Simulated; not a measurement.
Consider the substitution at a C–C bond: `CC#CCCCC` + `C[O][SnH]([NH2])[F]` → `C[NH][SnH]([F])[O]C` + `C#CCCCC`.

Computed with an electronic-structure code on PBE0-D4/def2-TZVP structures; ΔE is electronic, products minus reactants. CCSD(T)/CBS is the MP2 limit (def2-TZVPP, def2-QZVPP) plus CCSD(T) − MP2 in def2-TZVPP, frozen cores. Functionals use def2-TZVPP. def2 core potentials past Kr. For Sn outer-core shells are correlated without core-valence functions, which leaves a few kJ/mol of doubt a bond. One conformer a species, not always the lowest.

```csv
level,ΔE (kJ/mol)
PBE-D4,69.8
PBE0-D4,70.3
PBE0,72.0
MP2/def2-TZVPP,67.3
CCSD/def2-TZVPP,63.5
HF/def2-QZVPP,65.6
HF/CBS(def2),65.5
CCSD/CBS(def2),62.6
```

(1) What does CCSD(T)/CBS give? (An estimate is asked.)

Largest T1 diagnostic among the species: 0.014.

Results:

(1) The calculation gave: +62.2 kJ/mol. The listed levels differ from it by 7.6, 8.1, 9.8, 5.1, 1.3, 3.4, 3.3, 0.4 kJ/mol.

The D4 term adds −3.3 kJ/mol with B3LYP and −1.7 kJ/mol with PBE0; it sums over pairs of atoms, weighted by their polarisabilities, and B3LYP, whose exchange is more repulsive, gets the larger term.

B3LYP here is the variant with VWN-RPA as its local correlation; programs differ in this.

CCSD(T)/CBS has its own doubt, a few kJ/mol and more with outer-core shells, so smaller differences from it don't rank the levels.

Wall times of runs on species here (11 to 19 atoms): PBE-D4/def2-TZVPP single point (4 runs), 1.4 to 3 s each on 2 to 4 threads, plus one NVIDIA H100 GPU for 3 of the runs; PBE0-D4/def2-TZVP vibrational analysis (2 runs), 95 s to 1.8 min each on 2 to 4 threads, plus one NVIDIA H100 GPU for one of the runs. They ran on AMD EPYC 7R13 or Intel Xeon 6975P-C. The hosts and some GPUs were shared, so the times are rough. The program was a development build.
